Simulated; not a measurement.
AlCl$_{2}$, doublet, geometry from GFN2-xTB (such geometries of metal compounds can be far from the true shape); MP2/6-31G.

A correct input:

Input for the program:
Input:
```yaml
crystal:
  periodic: [false, false, false]
  atoms:
    - {symbol: Al, position_ang: [0.00160221, 0.63542259, 0.02351302]}
    - {symbol: Cl, position_ang: [1.85128917, -0.24859337, 0.01717242]}
    - {symbol: Cl, position_ang: [-1.85251440, -0.23731802, -0.03515296]}
basis:
  gaussian:
    orbitals: 6-31G
magnetization: {spin_polarized: true, initial_magnetization: 1}
correlation: {method: mp2}
```

It converges to -1161.00748 Eh.

Edit:
```diff
   atoms:
-    - {symbol: Al, position_ang: [0.00160221, 0.63542259, 0.02351302]}
+    - {symbol: Al, position: [0.00160221, 0.63542259, 0.02351302]}
```

What does the program do after this edit?

position was typed without its unit. The program stops before any SCF cycle: `Error: invalid value for 'crystal.atoms': an atom of a molecule in open space has symbol and position_ang alone`.

Edit:
Input:
```diff
   atoms:
-    - {symbol: Al, position_ang: [0.00160221, 0.63542259, 0.02351302]}
-    - {symbol: Cl, position_ang: [1.85128917, -0.24859337, 0.01717242]}
-    - {symbol: Cl, position_ang: [-1.85251440, -0.23731802, -0.03515296]}
+    - {symbol: Al, position_ang: [0.00302774, 1.20077467, 0.04443317]}
+    - {symbol: Cl, position_ang: [3.49842951, -0.46977339, 0.03245117]}
+    - {symbol: Cl, position_ang: [-3.50074486, -0.44846606, -0.06642947]}
 basis:
```

Predict the outcome of the edited job.

Coordinates in bohr were typed under position_ang. The run ends without an error, but with the wrong result: -1160.86923 Eh against -1161.00748 Eh for the correct input (86.8 kcal/mol).

Edit:
```diff
 correlation: {method: mp2}
+accuracy: tight
```

What does the program do after this edit?

accuracy has a value that isn't offered. The program stops before any SCF cycle: `Error: YAML parse error: error: line 12 column 1: unknown variant 'tight', expected one of low, medium, high`.

Edit:
```diff
 correlation: {method: mp2}
+total_charge: 0.5
```

Predict the outcome of the edited job.

The charge isn't a whole number. The program stops before any SCF cycle: `Error: invalid value for 'total_charge': a molecule in open space takes a whole number`.
